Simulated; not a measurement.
# Redistribution: C3H9BO + C2H7BS → C3H9BS + C2H7BO

Species: C3H9BO `CC(C)BO`, singlet; C2H7BS `CCBS`, singlet; C3H9BS `CC(C)BS`, singlet; C2H7BO `CCBO`, singlet. The partners trade OH for SH; both sit on B, so the bond types are kept.

Shapes, held fixed at every level: PBE0-D4/def2-TZVP. Flexible molecules stand in one conformer, not always the lowest. Programs: an electronic-structure code. The zero-point and thermal change to 298 K, harmonic and unscaled (PBE0-D4/def2-TZVP), is +0.1 kJ/mol.

(1) Estimate ΔH(298 K) of this reaction.

Answers

(1) The highest level, CCSD(T)/CBS estimate, gives ΔH(298 K) = -1.4 kJ/mol; the levels span -1.4 to +0.1. That is about zero within the method's error. They disagree on the sign: 1 of 7 are positive. The column of differences is taken from that level and isn't an error. No measured value is set beside it here. The CBS estimate extrapolates MP2 from def2-TZVPP and def2-QZVPP and adds CCSD(T) − MP2 in the triple-zeta set, cores frozen. Core time is wall time times threads, on shared x86 and Arm servers, and rough.

```csv
level,kind,ΔH(298 K) (kJ/mol),less CCSD(T)/CBS estimate,core time (sum over the molecules)
HF/def2-SVP,Hartree–Fock,+0.1,+1.5,–
SPW92/def2-TZVPP,LDA,-0.7,+0.7,23 s
PBE-D4/def2-TZVPP,GGA,-1.0,+0.4,48 s
B3LYP-D4/def2-TZVPP,global hybrid,-1.2,+0.2,84 s
CCSD(T)/def2-SVP,coupled cluster or CI,-1.1,+0.3,99 s
CCSD/def2-TZVPP,coupled cluster or CI,-1.2,+0.2,–
CCSD(T)/CBS estimate,coupled cluster or CI,-1.4,0.0,50 min
```

Timing: 24 of the runs behind this (inputs of 11 to 14 atoms) took 1.4 s to 4.4 min of wall time each (median 6.5 s), on 2 to 4 threads of Arm Neoverse V1 (where recorded), plus one NVIDIA H100 GPU for one of the runs. Some hosts and some GPUs were shared with other jobs. The program was a development build.
